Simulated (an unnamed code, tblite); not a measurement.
Cost and result up the ladder for dimethylphenylsulfonium chloride, `C[S+](C)c1ccccc1.[Cl-]` (21 atoms). The state is a singlet with charge 0. Geometry: r2SCAN-D4/def2-SVP.

```xyz
21

C    -1.022   -1.584    1.516
S    -0.023   -1.641    0.003
C     1.683   -1.634    0.618
C    -0.128    0.179   -0.409
C    -0.577    0.443   -1.707
C    -0.706    1.765   -2.145
C    -0.386    2.819   -1.286
C     0.065    2.552    0.012
C     0.195    1.232    0.454
H    -2.063   -1.472    1.185
H    -0.866   -2.565    1.985
H    -0.720   -0.732    2.140
H     1.825   -2.641    1.034
H     2.322   -1.472   -0.261
H     1.822   -0.827    1.350
H    -0.825   -0.391   -2.373
H    -1.058    1.969   -3.160
H    -0.487    3.853   -1.627
H     0.317    3.376    0.685
H     0.549    1.046    1.474
Cl    0.085   -4.275    0.514
```

The unnamed code on 4 threads of Arm Neoverse V1 on a shared host; xTB runs through tblite. Times are rough, summed over both states, and most runs start from the orbitals of an earlier one. CAM-B3LYP-D4/def2-TZVP serves as the yardstick here, not as an exact answer. The other state is a doublet.

The xTB rows come from tblite. HOMO above LUMO, or a gap near zero within one spin, warns that the state may not be the lowest or that an electron is smeared out.

Raw xTB energies of ions are shifted by several eV.

```csv
level,functions,wall time,vertical IE (eV),difference from CAM-B3LYP-D4/def2-TZVP (eV),remarks
GFN2-xTB,61,–,12.37,4.27,–
GFN1-xTB,72,–,13.67,5.58,–
PBE-D4/def2-TZVP (with forces),388,55 s,8.05,-0.05,gap within one spin near zero (+1 doublet)
CAM-B3LYP-D4/def2-TZVP,388,79 s,8.09,0.00,–
```
